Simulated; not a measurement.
Species: Os+. Configuration: [Xe] 4f14 5d4 6s1 6d2 (not the ground configuration).

All-electron calculation, scalar-relativistic Kohn-Sham, BLYP, spin-polarised, spherical densities, finite nucleus; open shells are filled with parallel spins first (spin-orbit coupling, left out, can overturn this in heavy ions); Fermi nuclear charge, rms radius 5.4126 fm. Program: a radial shooting solver on a logarithmic mesh with Libxc functionals.

Energy parts (hartree):
| part | energy |
|---|---|
| total | -17250.3173 |
| kinetic | 19112.6981 |
| electron-nucleus | -42685.8304 |
| Hartree | 6661.2235 |
| exchange-correlation | -338.4086 |

Orbitals (lengths in bohr, moments of r in powers of bohr; r(max) is where P^2 peaks; r(90%) holds 90 % of the orbital's charge):
1s up: occ. 1; eigenvalue (hartree) -2714.879; r(max) 0.01103; <r^4> 5.123e-07; r(90%) 0.0323; <r^2> 0.0004335
1s down: occ. 1; eigenvalue (hartree) -2714.879; r(max) 0.01103; <r^4> 5.123e-07; r(90%) 0.0323; <r^2> 0.0004335
2s up: occ. 1; eigenvalue (hartree) -473.5404; r(max) 0.06340; <r^4> 0.00007626; r(90%) 0.116; <r^2> 0.006643
2s down: occ. 1; eigenvalue (hartree) -473.5297; r(max) 0.06340; <r^4> 0.00007626; r(90%) 0.116; <r^2> 0.006643
2p up: occ. 3; eigenvalue (hartree) -412.5744; r(max) 0.05219; <r^4> 0.00006061; r(90%) 0.110; <r^2> 0.005531
2p down: occ. 3; eigenvalue (hartree) -412.5657; r(max) 0.05219; <r^4> 0.00006061; r(90%) 0.110; <r^2> 0.005531
3s up: occ. 1; eigenvalue (hartree) -110.8166; r(max) 0.1788; <r^4> 0.002784; r(90%) 0.284; <r^2> 0.04300
3s down: occ. 1; eigenvalue (hartree) -110.8125; r(max) 0.1788; <r^4> 0.002784; r(90%) 0.284; <r^2> 0.04300
3p up: occ. 3; eigenvalue (hartree) -92.90798; r(max) 0.1774; <r^4> 0.003018; r(90%) 0.291; <r^2> 0.04388
3p down: occ. 3; eigenvalue (hartree) -92.90346; r(max) 0.1774; <r^4> 0.003018; r(90%) 0.291; <r^2> 0.04388
3d up: occ. 5; eigenvalue (hartree) -72.86689; r(max) 0.1444; <r^4> 0.002326; r(90%) 0.273; <r^2> 0.03636
3d down: occ. 5; eigenvalue (hartree) -72.85923; r(max) 0.1444; <r^4> 0.002326; r(90%) 0.273; <r^2> 0.03636
4s up: occ. 1; eigenvalue (hartree) -24.02058; r(max) 0.4048; <r^4> 0.06419; r(90%) 0.620; <r^2> 0.2105
4s down: occ. 1; eigenvalue (hartree) -24.00961; r(max) 0.4048; <r^4> 0.06418; r(90%) 0.620; <r^2> 0.2105
4p up: occ. 3; eigenvalue (hartree) -18.14416; r(max) 0.4250; <r^4> 0.08568; r(90%) 0.667; <r^2> 0.2400
4p down: occ. 3; eigenvalue (hartree) -18.13369; r(max) 0.4251; <r^4> 0.08558; r(90%) 0.667; <r^2> 0.2400
4d up: occ. 5; eigenvalue (hartree) -10.84116; r(max) 0.4345; <r^4> 0.1230; r(90%) 0.732; <r^2> 0.2770
4d down: occ. 5; eigenvalue (hartree) -10.82887; r(max) 0.4345; <r^4> 0.1225; r(90%) 0.731; <r^2> 0.2766
4f up: occ. 7; eigenvalue (hartree) -2.72812; r(max) 0.4054; <r^4> 0.3216; r(90%) 0.910; <r^2> 0.3827
4f down: occ. 7; eigenvalue (hartree) -2.70808; r(max) 0.4053; <r^4> 0.3087; r(90%) 0.903; <r^2> 0.3772
5s up: occ. 1; eigenvalue (hartree) -4.19865; r(max) 0.9137; <r^4> 1.853; r(90%) 1.44; <r^2> 1.129
5s down: occ. 1; eigenvalue (hartree) -4.11829; r(max) 0.9098; <r^4> 1.813; r(90%) 1.43; <r^2> 1.116
5p up: occ. 3; eigenvalue (hartree) -2.69464; r(max) 1.029; <r^4> 3.427; r(90%) 1.68; <r^2> 1.510
5p down: occ. 3; eigenvalue (hartree) -2.59570; r(max) 1.023; <r^4> 3.373; r(90%) 1.67; <r^2> 1.495
5d up: occ. 4; eigenvalue (hartree) -0.98034; r(max) 1.313; <r^4> 14.23; r(90%) 2.40; <r^2> 2.913
5d down: occ. 0; eigenvalue (hartree) -0.86945; r(max) 1.306; <r^4> 15.22; r(90%) 2.44; <r^2> 2.986
6s up: occ. 1; eigenvalue (hartree) -0.78734; r(max) 2.210; <r^4> 67.55; r(90%) 3.53; <r^2> 6.788
6p up: occ. 0; eigenvalue (hartree) -0.48292; r(max) 2.712; <r^4> 172.4; r(90%) 4.48; <r^2> 10.72
6d up: occ. 2; eigenvalue (hartree) -0.19117; r(max) 4.423; <r^4> 1184; r(90%) 7.26; <r^2> 28.01
7s up: occ. 0; eigenvalue (hartree) -0.22804; r(max) 5.185; <r^4> 1610; r(90%) 7.78; <r^2> 33.95

The highest occupied level is 6d up at -5.202 eV. The configuration is held as typed, so some empty levels lie below it. Spin moment in Bohr magnetons: 7. The spin density at the nucleus is 150.0 e/bohr^3 (1s 0.3, 2s -2.0, 3s 0.2, 4s 2.3, 5s -20.7, 6s 169.8). The density falls to 0.001 e/bohr^3 at r = 5.63 bohr.

The run behind this took 0.33 s (wall time) on one thread (processor not recorded).
